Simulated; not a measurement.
The structure below was handed to an optimiser as a first guess. [tetrachloroaluminate]− (intended: SMILES [Cl][Al-]([Cl])([Cl])[Cl]), positions of Al2 and Cl5 exchanged.

```xyz
5

Cl    -1.6442    -0.4299    -1.2663
Al    -0.1072    -1.2031     1.7347
Cl    -0.0545     2.0347     0.5588
Cl     1.8091    -0.3982    -1.0224
Cl    -0.0032    -0.0035    -0.0047
```
Charge -1, spin multiplicity 1.

### Question
Does this structure survive relaxation with PBE/def2-TZVPD, restricted, and what comes out?

### Answer
After 30 energy evaluations the energy has fallen by 1039.7 kJ/mol and it ends as a complex of AlCl3 + Cl (closest contact Cl1···Cl5 3.1 Å, total charge -1). Against the start: No longer counted as bonds: Cl1–Cl5 (2.11 → 3.11 Å), Cl3–Cl5 (2.12 → 3.70 Å), Cl4–Cl5 (2.12 → 3.70 Å). Newly counted as bonds: Al2–Cl3 (3.45 → 2.13 Å), Al2–Cl4 (3.45 → 2.13 Å). The end point (C2v): very flat minimum (lowest mode 19 cm⁻¹; its symmetry is not resolved).

Final geometry:
```xyz
5

Cl    -3.4832    -1.4304    -1.8794
Al     0.8148     0.3345     0.4392
Cl     0.8380     2.0023     1.7574
Cl     2.7362    -0.5350     0.1711
Cl    -0.9058    -0.3712    -0.4882
```

Another start of this set ends 275.9 kJ/mol lower at this level (the intended structure, SMILES [Cl][Al-]([Cl])([Cl])[Cl]; Td). Which piece holds the charge is not read from the run. Distances between the pieces and their soft modes are only loosely converged. Bonds are judged by distance (1.2 times the sum of covalent radii, 1.32 for bridging hydrogen, 1.5 where pieces are held stiffly; atoms across a flat four-ring of two O, N, S or halogen bridges, and doubly bridged s-block atoms, are not joined).
